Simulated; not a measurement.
Results of a calculation; reference values are marked as such.
All-electron atom: Ac LXXVII in [Ne] 3s2 3p0.75 4p0.25 (fractional occupations, a model configuration). Level of theory: scalar-relativistic Kohn-Sham, BLYP, spin-polarised, spherical densities, point nucleus; open shells are filled with parallel spins first (spin-orbit coupling, left out, can overturn this in heavy ions) (a radial shooting solver on a logarithmic mesh with Libxc functionals).

Local quantities along the radius. ELF = 1/(1 + alpha^2) is the electron localisation function; alpha = (tau - tau_W)/tau_unif compares the Pauli kinetic energy density with that of the uniform gas (summed over spins). tau is taken from the large components.

```
   r/bohr * ELF (the largest magnitude, 1, reaches the edge; | marks zero)
0.0008982 |                                                      *
 0.001133 |                                                      *
 0.001429 |                                                      *
 0.001802 |                                                      *
 0.002272 |                                                      *
 0.002888 |                                                      *
 0.003642 |                                                      *
 0.004593 |                                                      *
 0.005793 |                                                      *
 0.007306 |                                                     *
 0.009213 |                                                   *
  0.01162 |                                            *
  0.01465 |                              *
  0.01848 |                  *
   0.0233 |                 *
  0.02939 |                           *
  0.03706 |                                        *
  0.04712 |                                              *
  0.05942 |                                            *
  0.07494 |                             *
   0.0945 |         *
   0.1192 |              *
   0.1503 |                                     *
   0.1895 |                            *
    0.239 |   *
   0.3015 | *
   0.3802 |  *
   0.4794 |*
   0.6046 *
```

On this mesh the ELF has minima near r = 0.021, 0.11 bohr, which separate the shells, and maxima near 0.053 (0.85), 0.17 (0.72).

Timing: the run behind this took 0.14 s of wall time on one thread of Arm Neoverse V2. The host was shared with other jobs, which can slow a run.
